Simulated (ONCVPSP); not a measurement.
americium: ONCV pseudisation with PBEsol, scalar-relativistic reference atom.

- Element: Am
- Generator: ONCVPSP 4.0.1
- Type: optimised norm-conserving Vanderbilt (ONCV)
- Functional: PBEsol
- Relativity: scalar-relativistic
- Frozen core: [Xe] 4f14 5d10
- Valence charge: 17
- Reference configuration: 5f7 6s2 6p6 6d0.5 7s1.5
- Partial waves: 6s+7s: rc 2.65 bohr, ncon 4, nbas 7, qcut 5.4 1/bohr, 2 projectors; 6p: rc 2.85 bohr, ncon 4, nbas 8, qcut 5.5 1/bohr, 1 projector; 6d: rc 2.80 bohr, ncon 4, nbas 7, qcut 3.5 1/bohr, 1 projector; 5f: rc 1.20 bohr, ncon 4, nbas 7, qcut 9.5 1/bohr, 1 projector
- Local potential: polynomial inside 0.90 bohr (lpopt 5, dvloc0 0 Ha)
- Core correction: Teter function, fcfact 3.25, rcfact 1.6

Results:

```json
{
 "Cutoffs needed": "120 Ha and 143 Ha (the cutoffs (Ha) at which the residual kinetic energy of the hardest occupied pseudo-wave falls to 1 and 0.1 mHa per electron)",
 "Ghost test": "ghosts flagged at negative energy: s at -453.6 eV, p at -270.2 eV, d at -110.0 eV; GHOST(+) flagged for s at 62.4 eV; a true bound ghost makes a file unfit for plane-wave use",
 "Configuration tests": "2 of 4 tests not solved or not reliable",
 "rms error of d²Exc/dni dnj": "4.28 mHa without and 1.59 mHa with the model core"
}
```

Generation and tests took about 6.4 s on one core of a shared server CPU.
